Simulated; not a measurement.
The numbers below are computed, except where a source is named.
Species: Og. Configuration: [Rn] 5f14 6d9 7s2 7p6 7d1 (a chosen configuration; the ground configuration is not known).

Level of theory: scalar-relativistic Kohn-Sham, PBE, spin-polarised, spherical densities, finite nucleus; open shells are filled with parallel spins first (spin-orbit coupling, left out, can overturn this in heavy ions); Fermi nuclear charge, rms radius 6.14 fm (estimated from 0.836 A^(1/3) + 0.57 fm) (a radial shooting solver on a logarithmic mesh with Libxc functionals).

Energy parts (Ry):
total: -108311.3869
kinetic: 151146.8247
electron-nucleus: -295527.1489
Hartree: 37580.4682
exchange-correlation: -1511.5309

Orbitals (lengths in bohr, moments of r in powers of bohr; r(max) is where P^2 peaks):
| orbital | occ. | eigenvalue (Ry) | r(max) | <r> | <1/r> |
|---|---|---|---|---|---|
| 1s up | 1 | -16368.31 | 0.004488 | 0.008801 | 217.3 |
| 1s down | 1 | -16368.31 | 0.004488 | 0.008801 | 217.3 |
| 2s up | 1 | -3427.729 | 0.03068 | 0.03707 | 51.20 |
| 2s down | 1 | -3427.724 | 0.03068 | 0.03707 | 51.20 |
| 2p up | 3 | -2465.711 | 0.02960 | 0.03876 | 33.78 |
| 2p down | 3 | -2465.706 | 0.02960 | 0.03876 | 33.78 |
| 3s up | 1 | -932.1612 | 0.08998 | 0.09761 | 17.90 |
| 3s down | 1 | -932.1588 | 0.08998 | 0.09761 | 17.90 |
| 3p up | 3 | -677.4988 | 0.1006 | 0.1092 | 13.26 |
| 3p down | 3 | -677.4965 | 0.1006 | 0.1092 | 13.26 |
| 3d up | 5 | -540.2455 | 0.08394 | 0.1015 | 11.78 |
| 3d down | 5 | -540.2416 | 0.08394 | 0.1015 | 11.78 |
| 4s up | 1 | -275.0859 | 0.2001 | 0.2081 | 7.769 |
| 4s down | 1 | -275.0813 | 0.2001 | 0.2081 | 7.769 |
| 4p up | 3 | -192.9086 | 0.2291 | 0.2385 | 6.068 |
| 4p down | 3 | -192.9048 | 0.2291 | 0.2385 | 6.068 |
| 4d up | 5 | -140.8387 | 0.2324 | 0.2469 | 5.390 |
| 4d down | 5 | -140.8341 | 0.2324 | 0.2469 | 5.390 |
| 4f up | 7 | -94.73929 | 0.1949 | 0.2330 | 5.008 |
| 4f down | 7 | -94.73487 | 0.1949 | 0.2330 | 5.008 |
| 5s up | 1 | -76.61554 | 0.3962 | 0.4068 | 3.700 |
| 5s down | 1 | -76.60580 | 0.3962 | 0.4068 | 3.700 |
| 5p up | 3 | -48.87540 | 0.4618 | 0.4780 | 2.939 |
| 5p down | 3 | -48.86688 | 0.4618 | 0.4780 | 2.939 |
| 5d up | 5 | -29.49091 | 0.5062 | 0.5351 | 2.520 |
| 5d down | 5 | -29.48259 | 0.5062 | 0.5351 | 2.520 |
| 6s up | 1 | -16.97998 | 0.7668 | 0.8019 | 1.742 |
| 6s down | 1 | -16.95321 | 0.7664 | 0.8012 | 1.744 |
| 5f up | 7 | -12.07594 | 0.5452 | 0.6107 | 2.114 |
| 5f down | 7 | -12.06371 | 0.5452 | 0.6103 | 2.115 |
| 6p up | 3 | -8.88890 | 0.9339 | 0.9964 | 1.337 |
| 6p down | 3 | -8.84107 | 0.9330 | 0.9957 | 1.338 |
| 6d up | 5 | -3.24568 | 1.140 | 1.279 | 1.016 |
| 6d down | 4 | -3.19289 | 1.140 | 1.281 | 1.015 |
| 7s up | 1 | -2.51072 | 1.594 | 1.747 | 0.7476 |
| 7s down | 1 | -2.47780 | 1.597 | 1.752 | 0.7444 |
| 7p up | 3 | -0.84688 | 2.171 | 2.502 | 0.5058 |
| 7p down | 3 | -0.82839 | 2.174 | 2.500 | 0.5055 |
| 7d up | 1 | -0.05149 | 4.608 | 7.049 | 0.1876 |

The highest occupied level is 7d up at -0.701 eV. Spin moment in Bohr magnetons: 2. The electron density at the nucleus is 7.185e+07 e/bohr^3 (large components only). Summed over all electrons, <r^2> = 149.0 bohr^2, which gives a Langevin (diamagnetic) susceptibility term of -118 x 10^-6 cm^3/mol.

Time and hardware: the run behind this took 0.44 s of wall time on one thread (processor not recorded).
